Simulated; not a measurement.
A set of 12 reactions (carbene extrusion), with CCSD(T)/CBS values in kJ/mol:

| reaction | ΔE |
| --- | --- |
| `FC(Cl)(Cl)I` → `Cl[C]Cl` + `FI` | 340.2 |
| `FBOC[SiH3]` → `FBO[SiH3]` + `[CH2]` (triplet) | 278.5 |
| `CCCC(C)=O` → `CCCC=O` + `[CH2]` (triplet) | 461.9 |
| `[CH3][SnH2][CH2]Cl` → `[CH3][SnH2][Cl]` + `[CH2]` (triplet) | 289.4 |
| `[CH3][Sn]([F])([F])[I]` → `[CH2]` (triplet) + `[F][SnH]([F])[I]` | 488.9 |
| `C#[C][Zr]([OH])([F])[O]C` → `C#[C][Zr]([OH])([OH])[F]` + `[CH2]` (triplet) | 390.3 |
| `C[B](C)[GeH3]` → `C[BH][GeH3]` + `[CH2]` (triplet) | 487.8 |
| `CNBF` → `NBF` + `[CH2]` (triplet) | 400.0 |
| `C=COC(C)=O` → `C=COC=O` + `[CH2]` (triplet) | 477.3 |
| `BC#CC` → `BC#C` + `[CH2]` (triplet) | 462.1 |
| `CCCC(C)=O` → `CCC(C)=O` + `[CH2]` (triplet) | 431.9 |
| `BC[SiH](O)F` → `[CH2]` (triplet) + `B[SiH](O)F` | 538.4 |

Computed with an electronic-structure code on PBE0-D4/def2-TZVP structures; ΔE is electronic, products minus reactants. CBS: MP2 limit from def2 TZ/QZ plus the TZ coupled-cluster correction, frozen cores. Small cases extrapolate CCSD(T) itself. Functionals use def2-TZVPP. B3LYP here is the variant with VWN-RPA as its local correlation; programs differ in this. Triplets are unrestricted, without spin–orbit coupling. Elements past krypton have def2 core potentials. For Ge, I, Sn, Zr outer-core shells are correlated without core-valence functions, which leaves a few kJ/mol of doubt a bond. Scalar relativity is left out up to krypton. One conformer a species, not always the lowest.

(1) Give the mean, mean absolute and largest difference (level minus CCSD(T)/CBS, kJ/mol) for: PBE-D4, r2SCAN-D4, PBE0-D4, ωB97M-V, PBE, r2SCAN, PBE0, B3LYP, HF/def2-TZVPP, SCS-MP2/def2-TZVPP, CCSD(T)/def2-TZVPP, MP2/def2-QZVPP, HF/CBS(def2), CCSD/CBS(def2). (Estimate.)

The largest T1 diagnostic in the set is 0.020, for `Cl[C]Cl` (customary mark 0.02).

CCSD(T)/CBS is a level of theory with its own doubt, and the functionals carry their triple-zeta basis error, so these figures describe this set and don't rank the functionals.

## Answers

(1) Computed: 
```tsv
level	mean	mean absolute	largest
PBE-D4	8.1	8.7	24.8
r2SCAN-D4	-18.2	19.6	-28.9
PBE0-D4	0.8	4.9	18.2
ωB97M-V	3.0	3.8	8.8
PBE	1.3	6.7	18.2
r2SCAN	-20.0	21.1	-30.9
PBE0	-5.0	7.5	-14.7
B3LYP	-17.6	17.6	-32.5
HF/def2-TZVPP	-141.0	141.0	-169.5
SCS-MP2/def2-TZVPP	3.1	3.8	18.4
CCSD(T)/def2-TZVPP	-9.8	9.8	-13.9
MP2/def2-QZVPP	11.0	11.0	40.2
HF/CBS(def2)	-141.8	141.8	-170.6
CCSD/CBS(def2)	-11.1	11.1	-14.5
```

Wall times of runs on species here (2 to 16 atoms): PBE-D4/def2-TZVPP single point (25 runs), 0.45 to 12 s each on 2 to 4 threads, plus one NVIDIA H100 GPU for 2 of the runs; B97M-V/def2-TZVPP single point (21 runs), 1.1 to 14 s each on 2 to 4 threads, plus one NVIDIA H100 GPU for one of the runs; MP2/def2-QZVPP single point (19 runs), 6 s to 19 min each on 2 to 4 threads, plus one NVIDIA H100 GPU for 2 of the runs; PBE0-D4/def2-TZVP vibrational analysis (20 runs), 1.9 s to 3.3 min each on 2 to 4 threads, plus one NVIDIA H100 GPU for one of the runs. They ran on various AMD EPYC, Arm Neoverse and Intel Xeon processors (where recorded). Some hosts and some GPUs were shared, so the times are rough. The program was a development build.
